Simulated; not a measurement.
The molybdenum ion Mo3+, configuration [Kr] 4d3 (the NIST ground configuration).

Calculated with a radial shooting solver on a logarithmic mesh with Libxc functionals: scalar-relativistic Kohn-Sham, LDA (Slater exchange, Perdew-Wang correlation), spin-polarised, spherical densities, finite nucleus; open shells are filled with parallel spins first (spin-orbit coupling, left out, can overturn this in heavy ions); Fermi nuclear charge, rms radius 4.4091 fm.

Energy parts (Ry):
| part | energy |
|---|---|
| total | -8085.18315 |
| kinetic | 8334.06511 |
| electron-nucleus | -19401.30258 |
| Hartree | 3218.67515 |
| exchange-correlation | -236.62083 |

Orbitals (lengths in bohr, moments of r in powers of bohr; <r^-3> diverges for s and p1/2; r(max) is where P^2 peaks):
| orbital | occ. | eigenvalue (Ry) | <r^-3> | r(max) | <r^4> |
|---|---|---|---|---|---|
| 1s down | 1 | -1457.271 | - | 0.02290 | 7.235e-06 |
| 1s up | 1 | -1457.271 | - | 0.02290 | 7.235e-06 |
| 2s up | 1 | -207.9601 | - | 0.1298 | 0.001341 |
| 2s down | 1 | -207.9314 | - | 0.1298 | 0.001341 |
| 2p up | 3 | -186.3096 | 2548 | 0.1036 | 0.0009592 |
| 2p down | 3 | -186.2873 | 2548 | 0.1036 | 0.0009590 |
| 3s up | 1 | -37.35370 | - | 0.3841 | 0.06939 |
| 3s down | 1 | -37.33310 | - | 0.3841 | 0.06928 |
| 3p up | 3 | -30.26073 | 424.5 | 0.3773 | 0.07652 |
| 3p down | 3 | -30.23825 | 424.5 | 0.3774 | 0.07633 |
| 3d up | 5 | -18.68425 | 56.42 | 0.3218 | 0.08378 |
| 3d down | 5 | -18.65389 | 56.43 | 0.3219 | 0.08333 |
| 4s up | 1 | -7.14352 | - | 0.9855 | 2.792 |
| 4s down | 1 | -6.99719 | - | 0.9823 | 2.758 |
| 4p up | 3 | -5.21956 | 63.37 | 1.065 | 4.397 |
| 4p down | 3 | -5.06296 | 64.22 | 1.060 | 4.363 |
| 4d up | 3 | -2.50049 | 5.026 | 1.314 | 15.63 |
| 4d down | 0 | -2.33672 | 5.023 | 1.309 | 16.63 |
| 5s up | 0 | -2.01987 | - | 2.435 | 87.36 |
| 5s down | 0 | -1.91124 | - | 2.474 | 97.10 |
| 5p up | 0 | -1.55333 | 10.87 | 2.798 | 156.4 |
| 5p down | 0 | -1.47112 | 9.792 | 2.868 | 178.6 |
| 5d up | 0 | -0.92496 | 0.9616 | 3.902 | 595.6 |
| 5d down | 0 | -0.88888 | 0.8712 | 4.056 | 689.8 |
| 4f up | 0 | -0.75359 | 0.07112 | 3.261 | 504.0 |
| 4f down | 0 | -0.69788 | 0.05042 | 3.712 | 741.8 |

The highest occupied level is 4d up at -34.021 eV. The spin density at the nucleus is -2.205 e/bohr^3 (1s -0.056, 2s -0.561, 3s 0.073, 4s -1.662). Summed over all electrons, <r^2> = 25.79 bohr^2, which gives a Langevin (diamagnetic) susceptibility term of -20.4 x 10^-6 cm^3/mol. Spin moment in Bohr magnetons: 3. For comparison, the ionisation energy in NIST's Atomic Spectra Database is 40.3 eV (semi-empirical). In exact Kohn-Sham theory the highest level is minus the ionisation energy, but local and semilocal functionals leave it too shallow, through self-interaction and a potential that decays too fast; potentials with the right tail come closer.

The calculation behind this took 0.21 s (wall time) on one thread (processor not recorded).
